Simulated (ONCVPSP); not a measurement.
**How hard is this Ho (Z = 67) ONCV potential?**

```
Element                 : Ho (Z = 67)
Generator               : ONCVPSP 4.0.1
Type                    : optimised norm-conserving Vanderbilt (ONCV)
Functional              : PBE
Relativity              : scalar-relativistic
Frozen core             : [Kr] 4d10
Valence charge          : 21
Reference configuration : 4f11 5s2 5p6 6s2
Partial waves           : 5s+6s: rc 2.40 bohr, ncon 3, nbas 7, qcut 5.3 1/bohr, 2 projectors; 5p: rc 1.65 bohr, ncon 4, nbas 7, qcut 5.5 1/bohr, 2 projectors, debl 1.4 Ha; d scattering state at 0.42 Ha: rc 2.30 bohr, ncon 4, nbas 7, qcut 4.1 1/bohr, 1 projector; 4f: rc 1.25 bohr, ncon 3, nbas 7, qcut 14.3 1/bohr, 1 projector
Local potential         : polynomial inside 1.20 bohr (lpopt 5, dvloc0 4 Ha)
Core correction         : Teter function, fcfact 5, rcfact 1.25
```

In the d channel the program set the typed energies aside and used 0.050 Ha.

Problem. For each optimised wave give the share of its norm inside rc, the residual kinetic energy above qcut (Ha) and the cutoffs (Ha) for errors of 10, 1, 0.1 and 0.01 mHa per electron.

Solution.

```csv
wave,norm inside rc,residual KE,10 mHa,1 mHa,0.1 mHa,0.01 mHa
5s,0.983,3.2e-07,3.3,6.2,9.6,11.4
6s,0.095,4.9e-07,2.5,6.2,9.8,11.8
5p,0.651,1.6e-03,8.2,17.8,50.1,59.4
p projector 2,0.113,9.9e-04,5.8,15.2,30.0,52.6
d projector 1,0.065,1.6e-04,4.0,6.6,9.3,27.0
4f,0.835,4.3e-05,73.0,83.3,93.2,not reached
```

The occupied waves need 83 Ha and 93 Ha for 1 and 0.1 mHa. Note: no bound ghost flagged; GHOST(+) flagged for s at 61.3 eV. Tests left out (the all-electron energies of this program are off by 10 to 40 meV for near-neutral 4f atoms).

Run time: the ONCVPSP run behind this needed 6.8 s (wall time) on one thread (processor not recorded).
